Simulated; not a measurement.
Species: Og I. Configuration: [Rn] 5f14 6d10 7s2 7p6 (a chosen configuration; the ground configuration is not known). Method: Dirac Kohn-Sham, OLYP, spin-unpolarised, spherical densities, point nucleus; computed with a radial shooting solver on a logarithmic mesh with Libxc functionals.

Normalised radial functions P(r) = r R(r) (large component), r in bohr:

| r | 6d3/2 | 7p1/2 |
|---|---|---|
| 0.002458 | 0.0010 | 0.0520 |
| 0.003386 | 0.0020 | 0.0639 |
| 0.004662 | 0.0040 | 0.0781 |
| 0.006421 | 0.0080 | 0.0939 |
| 0.008842 | 0.0161 | 0.1087 |
| 0.01218 | 0.0316 | 0.1168 |
| 0.01677 | 0.0604 | 0.1080 |
| 0.02291 | 0.1076 | 0.0707 |
| 0.03155 | 0.1786 | -0.0045 |
| 0.04345 | 0.2582 | -0.1002 |
| 0.05983 | 0.2954 | -0.1562 |
| 0.0824 | 0.2039 | -0.0901 |
| 0.1135 | -0.0606 | 0.0966 |
| 0.1563 | -0.3495 | 0.2112 |
| 0.2152 | -0.3169 | 0.0331 |
| 0.294 | 0.1481 | -0.2564 |
| 0.4049 | 0.5610 | -0.1745 |
| 0.5575 | 0.2500 | 0.2790 |
| 0.7678 | -0.5680 | 0.3881 |
| 1.057 | -1.0450 | -0.1333 |
| 1.456 | -0.8639 | -0.7032 |
| 2.005 | -0.4258 | -0.7956 |
| 2.762 | -0.1293 | -0.5151 |
| 3.773 | -0.0237 | -0.2155 |
| 5.195 | -0.0021 | -0.0545 |
| 7.155 | -0.0001 | -0.0079 |
| 9.853 | 0.0000 | -0.0005 |

6d3/2: eigenvalue -39.193 eV, 3 radial nodes at r = 0.107, 0.271, 0.619 bohr, <r> = 1.26 bohr, 90 % of the charge inside 1.83 bohr. 7p1/2: eigenvalue -14.683 eV, 5 radial nodes at r = 0.0311, 0.0974, 0.222, 0.461, 0.992 bohr, <r> = 2.07 bohr, 90 % of the charge inside 3.01 bohr.

Cost: the calculation behind this took 0.4 s on one thread (processor not recorded).
